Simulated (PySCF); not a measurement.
C₇H₇NP₂.
SMILES with atom numbers: `[CH2:1]=[CH:2]/[P:3]=[P:4]/[c:5]1[cH:6][cH:7][n:8][cH:9][cH:10]1`

Structure used (GFN2-xTB), in Å, numbered top down from 1:
```
atom  x, y, z in Å
C1     4.5239    0.0043    0.0386
C2     3.3212   -0.4564   -0.2902
P3     1.8212    0.2183    0.4508
P4     0.4759   -0.8971   -0.6012
C5    -1.0806   -0.2502    0.0825
C6    -1.2657    1.0663    0.5025
C7    -2.5089    1.4419    0.9792
N8    -3.5464    0.6238    1.0451
C9    -3.3777   -0.6224    0.6375
C10   -2.1778   -1.1095    0.1484
H11    5.4269   -0.3871   -0.4018
H12    4.6468    0.7948    0.7611
H13    3.2180   -1.2515   -1.0187
H14   -0.4547    1.7793    0.4550
H15   -2.6897    2.4529    1.3217
H16   -4.2516   -1.2580    0.7015
H17   -2.0878   -2.1374   -0.1724
```

Probes without a nucleus sit at each ring's centroid and 1 Å off its mean plane on both sides; NICS is minus the shielding there, NICSzz its component along the normal. Level: GIAO PBE0/pcSseg-1 (PySCF, non-relativistic, gas phase) on the GFN2-xTB geometry, one conformer.

Ring bond lengths (Å), with Mayer bond orders in brackets: C5–C6 1.394 (1.34), C6–C7 1.383 (1.42), C7–N8 1.323 (1.47), N8–C9 1.322 (1.48), C9–C10 1.384 (1.41), C10–C5 1.395 (1.38).

Q: What do the NICS probes read (ppm)?

A: 
```json
{"ring": "C5–C6–C7–N8–C9–C10", "type": "6-membered ring with N; formal bonds all aromatic", "NICS(0)": "-6.3", "NICS(1), two faces": "-10.6 / -10.5", "NICS(1)zz, two faces": "-27.4 / -26.4", "rms pucker (Å)": "0.00", "centre to ring atoms, mean (Å)": "1.37"}
```

Q: What do they say, and how far can they be read as aromaticity?

A: 
- C5–C6–C7–N8–C9–C10: mean NICS(1)zz -26.9 ppm, shielded, aromatic by this magnetic criterion (flat ring, no four-coordinate atom).

Q: How equal are the bonds by HOMA? HOMA = 1 − mean of α(R − Ropt)² over the ring bonds, with Krygowski's 1993 parameters (CC: Ropt 1.388 Å, α 257.7 Å⁻²; CN: Ropt 1.334 Å, α 93.52 Å⁻²).

A: 
- C5–C6–C7–N8–C9–C10: HOMA 0.99; the largest term is that of N8–C9, α(R − Ropt)² = 0.01. The geometric and the magnetic index point the same way.

Q: Give the inner angles of the rings and the Hirshfeld charges of the ring atoms.

A: 
- C5–C6–C7–N8–C9–C10: C5 117.6° (-0.052 e), C6 118.7° (-0.057 e), C7 123.6° (+0.019 e), N8 117.9° (-0.159 e), C9 123.5° (+0.019 e), C10 118.8° (-0.055 e); sum 720.0° against 720° for a flat convex ring.

Run time: the PBE0/pcSseg-1 NMR shielding run behind this (17 atoms in its input) needed 68 s on one thread of Arm Neoverse V1, with a peak memory of 0.97 GiB. The host was shared with other jobs, which can slow a run.
